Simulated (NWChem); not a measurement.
Molecule: GaAsH5F; SMILES of its parts [AsH3].[F][GaH2]

```xyz
8

Ga    -0.3620     1.2610     0.0000
H     -0.9782     1.5160     1.4274
H     -0.9782     1.5160    -1.4274
F      1.4448     1.2078     0.0000
As    -0.0205    -1.4127     0.0000
H      0.8896    -1.8634     1.1352
H      0.8896    -1.8634    -1.1352
H     -0.9282    -2.6459     0.0000
```
Atoms are numbered in this order, from 1.

Results from NWChem. Geometry: optimised at PBE-D3(BJ)/def2-SVP. Level M06-L/def2-SVP: energy and gradient on several grids; changes count from the extra-fine grid, which is no exact limit either.

| grid | size of the energy change (μHa) | largest change of a gradient component (μHa/bohr) |
|---|---|---|
| xcoarse | 7000 | 10000 |
| coarse | 1000 | 2000 |
| medium | 10 | 600 |
| fine | < 10 | 200 |
| xfine | < 10 | < 30 |
